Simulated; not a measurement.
Q: Valence configurations of Hs II (all share [Rn]). All-electron calculation, scalar-relativistic Kohn-Sham, r2SCAN, spin-polarised, spherical densities, finite nucleus; open shells are filled with parallel spins first (spin-orbit coupling, left out, can overturn this in heavy ions); meta-GGA in the generalised Kohn-Sham scheme; Fermi nuclear charge, rms radius 5.97 fm (estimated from 0.836 A^(1/3) + 0.57 fm). Program: a radial shooting solver on a logarithmic mesh with Libxc functionals. Order these by energy: 5f14 6d6.5 7s0.5; 5f14 6d3 7s2 7p2; 5f13 6d5 7s2 7p1; 5f14 6d5 7p2; 5f14 6d4 7s1 7p2; 5f13 6d6 7s2; 5f14 6d6 7s1; 5f14 6d7; 5f14 6d5 7s1 7p1; 5f14 6d5 7s2.

A: From the lowest, in eV above it: 5f14 6d5 7s2 0.000; 5f14 6d6 7s1 2.071; 5f14 6d6.5 7s0.5 4.771; 5f14 6d5 7s1 7p1 5.719; 5f14 6d7 7.109; 5f14 6d4 7s1 7p2 15.174; 5f14 6d5 7p2 15.772; 5f14 6d3 7s2 7p2 19.255; 5f13 6d6 7s2 43.443; 5f13 6d5 7s2 7p1 49.867. NIST lists [Rn] 5f14 6d5 7s2 as the ground configuration; this level of theory agrees among the configurations tried. The energies are those of spherical high-spin densities, not of single terms.

Run times: 10 timed runs behind this took 0.31 to 0.36 s of wall time each (median 0.34 s), on one thread (processor not recorded).
